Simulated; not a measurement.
A set of 12 reactions (substitution), with CCSD(T)/CBS values in kJ/mol:

```json
{"reaction": "`C=C(F)/C=C/F` + HBr → `C=C(F)Br` + `C=CF`", "ΔE": "54.8"}
{"reaction": "`C[SiH](N)BF` + `C[SiH2]SS` → `C[SiH2]SSC` + `N[SiH2]BF`", "ΔE": "37.8"}
{"reaction": "`C[CH2][Ga]([F])[F]` + `[CH3][SnH]([OH])[F]` → `CC[O][SnH]([CH3])[F]` + `[F][GaH][F]`", "ΔE": "80.8"}
{"reaction": "`FC(Cl)CBr` + H–F → `FC(F)CBr` + HCl", "ΔE": "-5.3"}
{"reaction": "`CCCC(C)C` + `BN` → `BNCC` + `CC(C)C`", "ΔE": "20.1"}
{"reaction": "`N=CBr` + `NBO` → `N=COBN` + HBr", "ΔE": "-22.9"}
{"reaction": "`CCCC(C)C` + `OC(O)[SeH]` → `C[Se]C(O)O` + `CCCCC`", "ΔE": "-7.7"}
{"reaction": "`C=CCCS` + `BNB` → `BN(B)CC=C` + CH₃SH", "ΔE": "30.7"}
{"reaction": "`CO[CH2][AlH][F]` + NH₃ → `COCN` + `[F][AlH2]`", "ΔE": "24.5"}
{"reaction": "`FCS[SiH2]Cl` + `[NH2][Zn][OH]` → `[NH2][Zn][O]CF` + `S[SiH2]Cl`", "ΔE": "-12.8"}
{"reaction": "`C[O][Ga]([SH])[Br]` + `CNB(F)S` → `CN(C)B(F)S` + `[OH][Ga]([SH])[Br]`", "ΔE": "-31.5"}
{"reaction": "`CCOC(=O)CC` + CH₃OH → `CCC(=O)OC` + `CCO`", "ΔE": "-0.5"}
```

Isolated molecules relaxed with PBE0-D4/def2-TZVP; ΔE leaves out vibrations. CCSD(T)/CBS adds triple-zeta CCSD(T) − MP2 to the extrapolated MP2 energy (def2 sets, frozen cores). This one scheme is used for every species. DFT in def2-TZVPP. B3LYP here is the variant with VWN-RPA as its local correlation; programs differ in this. def2 core potentials past Kr. For Br, Ga, Se, Sn outer-core shells are correlated without core-valence functions, which leaves a few kJ/mol of doubt a bond. Scalar relativity is left out up to krypton. One conformer a species, not always the lowest.

Task: Give the mean, mean absolute and largest difference (level minus CCSD(T)/CBS, kJ/mol) for: PBE-D4, ωB97X-V, ωB97M-V, B2PLYP, PBE, B3LYP, HF/def2-TZVPP, MP2/def2-TZVPP, SCS-MP2/def2-TZVPP, CCSD/def2-TZVPP, HF/def2-QZVPP, MP2/def2-QZVPP, HF/CBS(def2), MP2/CBS(def2). (Estimate.)

Result: Computed: 
```
             level  mean  mean absolute  largest
            PBE-D4  -0.6            3.2      5.8
           ωB97X-V  -4.0            4.8    -13.4
           ωB97M-V  -2.2            3.0    -10.8
            B2PLYP  -2.6            3.7    -11.0
               PBE  -1.4            3.9     -9.5
             B3LYP  -3.4            5.5    -17.0
     HF/def2-TZVPP  -8.7           12.5    -31.1
    MP2/def2-TZVPP   0.3            1.7     -4.3
SCS-MP2/def2-TZVPP  -2.1            2.8     -5.6
   CCSD/def2-TZVPP  -2.9            3.9    -11.9
     HF/def2-QZVPP  -8.8           12.6    -30.8
    MP2/def2-QZVPP   1.6            2.9      7.5
      HF/CBS(def2)  -8.8           12.6    -30.8
     MP2/CBS(def2)   2.6            4.0     10.8
```

The largest T1 diagnostic in the set is 0.017, for `[NH2][Zn][OH]` (customary mark 0.02).

CCSD(T)/CBS is a level of theory with its own doubt, and the functionals carry their triple-zeta basis error, so these figures describe this set and don't rank the functionals.

Wall-clock times of runs on species here (2 to 20 atoms): PBE-D4/def2-TZVPP single point (46 runs), 0.2 to 8.5 s each on 2 to 4 threads, plus one NVIDIA H100 GPU for 6 of the runs; B97M-V/def2-TZVPP single point (35 runs), 0.45 to 17 s each on 2 to 4 threads, plus one NVIDIA H100 GPU for 2 of the runs; wB97M-V/def2-TZVPP single point (46 runs), 0.55 to 24 s each on 2 to 4 threads, plus one NVIDIA H100 GPU for 6 of the runs; CCSD(T)/def2-QZVPP single point (12 runs), 0.75 to 87 s each on 2 to 4 threads, plus one NVIDIA H100 GPU for 3 of the runs; PBE0-D4/def2-TZVP relaxation (46 runs), 0.65 to 73 s each on 2 to 4 threads, plus one NVIDIA H100 GPU for 9 of the runs; PBE0-D4/def2-TZVP vibrational analysis (33 runs), 1.2 s to 3.9 min each on 2 to 4 threads, plus one NVIDIA H100 GPU for 4 of the runs. They ran on various AMD EPYC, Arm Neoverse and Intel Xeon processors (where recorded). Some hosts and some GPUs were shared, so the times are rough. The program was a development build.
